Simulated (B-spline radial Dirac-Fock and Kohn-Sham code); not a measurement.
**Scattering functions of Fm⁺**

System: the Fm⁺ ion, 1s2 2s2 2p6 3s2 3p6 3d10 4s2 4p6 4d10 4f14 5s2 5p6 5d10 5f12 6s2 6p6 6d1 (an excited configuration).

The run's input, task.json:

```json
{"items": [{
  "Z": 100,
  "q": 1,
  "cfg": [[1, 0, 2], [2, 0, 2], [2, 1, 6], [3, 0, 2], [3, 1, 6], [3, 2, 10], [4, 0, 2], [4, 1, 6], [4, 2, 10], [4, 3, 14], [5, 0, 2], [5, 1, 6], [5, 2, 10], [5, 3, 12], [6, 0, 2], [6, 1, 6], [6, 2, 1]],
  "A": 257,
  "rrms": 5.8852,
  "do": ["scatter"],
  "s": [0.0, 0.04, 0.05, 0.06, 0.08, 0.1, 0.13, 0.16, 0.21, 0.26, 0.34, 0.43, 0.55, 0.71, 0.91, 1.16, 1.49, 1.91, 2.45, 3.13, 4.01, 5.14, 6.58],
  "pz": [0, 0.1, 0.2, 0.3, 0.4, 0.5, 0.6, 0.8, 1.0, 1.2, 1.4, 1.6, 1.8, 2.0, 2.5, 3.0, 4.0, 5.0, 7.0, 10.0, 15.0, 20.0, 30.0, 40.0, 60.0, 100.0],
  "hv_scatter": [5000, 8047.8, 17479.3, 30000, 50000, 100000, 200000, 500000]
}]}
```

Command: `python xray_run.py task.json out`

These are calculated numbers from a radial B-spline solver; the model is Dirac-Fock densities. f₀ is the Fourier transform of the spherical electron density, S the Waller-Hartree incoherent function, and s = sin θ/λ.

```tsv
s (Å⁻¹)	f₀	S
0	99.000	0.000
0.04	98.244	0.921
0.05	97.834	1.393
0.06	97.347	1.933
0.08	96.166	3.157
0.1	94.755	4.499
0.13	92.309	6.592
0.16	89.588	8.669
0.21	84.728	11.914
0.26	79.794	14.857
0.34	72.371	19.175
0.43	65.161	23.653
0.55	57.382	29.004
0.71	49.411	35.299
0.91	41.970	42.095
1.16	35.092	49.296
1.49	28.187	56.604
1.91	21.516	63.051
2.45	16.207	69.499
3.13	12.976	76.059
4.01	10.210	81.914
5.14	7.269	86.492
6.58	5.299	90.173
```

f₀ starts at the number of electrons, 99, and has fallen to half at s ≈ 0.71 Å⁻¹. The sum of ⟨r²⟩ over the electrons is 65.71 bohr².
